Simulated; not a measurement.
`[CH3][Al]([CH3])[O]BCl` + silanol → `[SiH3]OBCl` + `[CH3][Al]([CH3])[OH]`  (ligand exchange at a B–O bond)

Isolated molecules relaxed with PBE0-D4/def2-TZVP; ΔE leaves out vibrations. CBS: MP2 limit from def2 TZ/QZ plus the TZ coupled-cluster correction, frozen cores. This one scheme is used for every species. Functionals use def2-TZVPP. B3LYP here is the variant with VWN-RPA as its local correlation; programs differ in this. Each species was taken in one conformer, which may not be the lowest. Close contacts that the SMILES don't draw, and that count in the energies: Cl···Al 2.55 Å in `[CH3][Al]([CH3])[O]BCl`.

```tsv
level	ΔE (eV)
PBE-D4	0.24
B3LYP-D4	0.16
PBE0	0.22
HF/def2-QZVPP	0.05
```

Task: What does CCSD(T)/CBS give? (An estimate is asked.)

Result: Computed: +0.22 eV. The listed levels differ from it by 0.02, -0.06, 0.00, -0.17 eV.

Largest T1 diagnostic among the species: 0.012.

The D4 term adds +0.05 eV with B3LYP and +0.03 eV with PBE0; it sums over pairs of atoms, weighted by their polarisabilities, and B3LYP, whose exchange is more repulsive, gets the larger term. In def2-TZVPP, CCSD(T) changes the Hartree–Fock value by +0.16 eV (the triples alone add +0.03 eV) and MP2 changes it by +0.17 eV.

CCSD(T)/CBS has its own doubt, a few kJ/mol and more with outer-core shells, so smaller differences from it don't rank the levels.

Wall times of runs on species here (6 to 13 atoms): PBE0-D4/def2-TZVPP single point (4 runs), 1 to 6.5 s each on 2 threads, plus one NVIDIA H100 GPU for one of the runs; PBE0-D4/def2-TZVP vibrational analysis (3 runs), 22 s to 4.7 min each on 2 threads. The processor was AMD EPYC 7R13 (where recorded). Some hosts and some GPUs were shared with other jobs. The program was a development build.
